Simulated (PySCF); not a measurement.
Compound: In(py)H3, C₅H₈InN.
Structure used (PBE0-D3(BJ)/def2-SVP), in Å, numbered top down from 1:
```xyz
15
C5H8InN angstrom
In    -0.001   -0.001   -2.865
N      0.009   -0.029   -0.482
C      1.023    0.519    0.191
C      1.053    0.562    1.581
C     -0.012    0.012    2.288
C     -1.067   -0.562    1.581
C     -1.014   -0.561    0.191
H      1.837    0.931   -0.413
H      1.902    1.019    2.094
H     -0.021    0.028    3.380
H     -1.921   -1.007    2.095
H     -1.812   -1.004   -0.411
H      1.737    0.038   -3.031
H     -0.884    1.484   -3.097
H     -0.861   -1.507   -3.058
```

Method used: PySCF 2.14.0, PBE0-D3(BJ)/def2-SVP geometry optimisation, gas phase, def2 core potentials past Kr.

**Question.** Which atoms are bound to In1, and at what distances?

**Answer.** 4 atoms: H14 1.744 Å, H15 1.745 Å, H13 1.746 Å, N2 2.384 Å. The nearest atom not counted as bound is H8, at 3.20 Å (others tie with it).

**Question.** List the angles at In1.

**Answer.** 
```csv
angle,degrees,distance of the outer atoms (Å)
H13–In1–H15,119.9,3.02
H13–In1–H14,118.2,2.99
H14–In1–H15,118.1,2.99
N2–In1–H14,98.3,3.15
N2–In1–H15,95.9,3.10
N2–In1–H13,95.2,3.08
```

**Question.** Describe the arrangement about In1 in numbers.

**Answer.** Angles from 95.2° to 119.9°; τ4 = (360° − α − β)/141° = 0.86 with α and β the two widest (0 for a square, 1 for a tetrahedron).

**Question.** What are the other bond lengths?

**Answer.** N2–C3, N2–C7 1.335 Å; C3–C4, C6–C7 1.391 Å; C3–H8, C7–H12 1.094 Å; C4–C5, C5–C6 1.393 Å; C4–H9, C6–H11 1.091 Å; C5–H10 1.092 Å.

**Question.** Give some angles away from the centre.

**Answer.** In1–N2–C3 120.1°, C3–N2–C7 119.5°, N2–C3–C4 122.2°, C3–C4–C5 118.6°, C4–C5–C6 119.0°.

**Question.** What are the rotational constants (commonest isotopes, rigid rotor)?

**Answer.** A = 5400, B = 666.7, C = 599.8 MHz: a near-prolate asymmetric top.

Point group: near Cs, missed by 0.13 Å at most; the miss may be what the optimiser left on a soft mode. Charge 0, singlet. No PBE0-D3(BJ)/def2-SVP frequencies stand behind this structure, so it isn't proved a minimum.

One conformer stands for the species.

The PBE0-D3(BJ)/def2-SVP geometry optimisation behind this (15 atoms in its input) needed 2 min of wall time on one thread of Arm Neoverse V2, with a peak memory of 0.61 GiB. The host was shared, so the time is rough.
